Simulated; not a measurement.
Task: Coulomb parameter of the 6d shell of neutral meitnerium in the model configuration [Rn] 5f14 6d8 7s1, as a second difference U = [E(n + 0.25) + E(n - 0.25) - 2 E(n)] / (0.25)^2 with all orbitals relaxed. "Bare": the charge of the atom changes with n. "Screened": the 7s shell takes up the change at fixed total charge, which measures U(6d,6d) + U(7s,7s) - 2 U(6d,7s). Method: scalar-relativistic Kohn-Sham, LDA (Slater exchange, Perdew-Wang correlation), spin-unpolarised, spherical densities, point nucleus; computed with a radial shooting solver on a logarithmic mesh with Libxc functionals. Estimate both.

Result: U(bare) = 8.264 eV, U(screened by 7s) = 0.343 eV, against the Slater integral F0(6d,6d) = 12.186 eV with frozen orbitals. The step up makes a negative ion, whose loosely bound charge lowers the bare value.

Cost: 5 timed runs behind this took 0.17 to 0.18 s of wall time each (median 0.18 s), on one thread (processor not recorded).
